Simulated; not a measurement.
Input file for C2H6BCl3O (`C[O+](C)[B-](Cl)(Cl)Cl`):

```yaml
crystal:
  periodic: [false, false, false]
  atoms:
    - {symbol: C, position_ang: [0.783264, 0.842763, 0.855770]}
    - {symbol: O, position_ang: [0.314312, 0.020218, -0.234356]}
    - {symbol: C, position_ang: [0.386428, -1.379766, 0.111594]}
    - {symbol: B, position_ang: [-1.038079, 0.510406, -0.976381]}
    - {symbol: Cl, position_ang: [-0.733811, 2.229593, -1.466658]}
    - {symbol: Cl, position_ang: [-2.364340, 0.333687, 0.266339]}
    - {symbol: Cl, position_ang: [-1.239288, -0.586370, -2.406432]}
    - {symbol: H, position_ang: [1.801592, 0.529667, 1.079619]}
    - {symbol: H, position_ang: [0.760513, 1.870999, 0.512224]}
    - {symbol: H, position_ang: [0.127822, 0.707350, 1.716943]}
    - {symbol: H, position_ang: [0.084451, -1.941131, -0.765594]}
    - {symbol: H, position_ang: [-0.283754, -1.578832, 0.948747]}
    - {symbol: H, position_ang: [1.421392, -1.593284, 0.373085]}
basis:
  gaussian: {orbitals: def2-SVP}
correlation: {method: ccsd_t}
```

```sh
$ dft run in.yaml --threads 4 --pin off --events-out ev --progress --plain --max-ram 11315MiB
```

Output of the program, abridged:

```
Functional definition: HF
1354 factors; integrals over basis functions are off by at most 1.4e-3 eV
mean field evaluation 1: about -42360.5413 eV, gradient 2.8e1 eV
mean field evaluation 2: about -42360.7312 eV, gradient 2.8e1 eV
mean field evaluation 4: about -42363.2396 eV, gradient 4.1e0 eV
mean field evaluation 8: about -42363.2943 eV, gradient 2.6e-1 eV
mean field -42363.29451372 eV, -1556.8223585070 hartree, gradient 2.8e-6 eV, S^2 0.000000; 0 other end points of the search recorded, 0 dependent functions left out
19 core orbitals not correlated: weight in the atoms' cores, before any rotation towards them, 1.000 or more for the frozen orbitals, at most 0.000 for the correlated occupied ones
reference -42363.29451372 eV, -1556.8223585070 hartree; 22, 22 occupied and 99, 99 virtual orbitals, 1354 factors
second order -26.46213078 eV of doubles, -0.00000000 eV of singles
cycle   1  -27.62216445 eV  change    -1.2e0 eV  update   1.0e-1
cycle   2  -28.23632106 eV  change   -6.1e-1 eV  update   2.8e-2
cycle   3  -28.35732047 eV  change   -1.2e-1 eV  update   1.3e-2
cycle   4  -28.35375169 eV  change    3.6e-3 eV  update   2.5e-3
cycle   5  -28.35444386 eV  change   -6.9e-4 eV  update   9.2e-4
cycle   6  -28.35451266 eV  change   -6.9e-5 eV  update   2.8e-4
cycle   7  -28.35436428 eV  change    1.5e-4 eV  update   1.0e-4
cycle   8  -28.35436699 eV  change   -2.7e-6 eV  update   3.2e-5
perturbative correction -0.73469039 eV, -0.0269993738 hartree
Total energy: -42392.38357110 eV, -1557.8913616485 hartree
```

Hardware: 4 threads of an Arm Neoverse V2 on a shared host. Wall time 19 s, peak host memory 1 GiB.

MP2 recovers 91.0 % of the CCSD(T) correlation energy and the triples give 2.5 %; T1 = 0.0092.
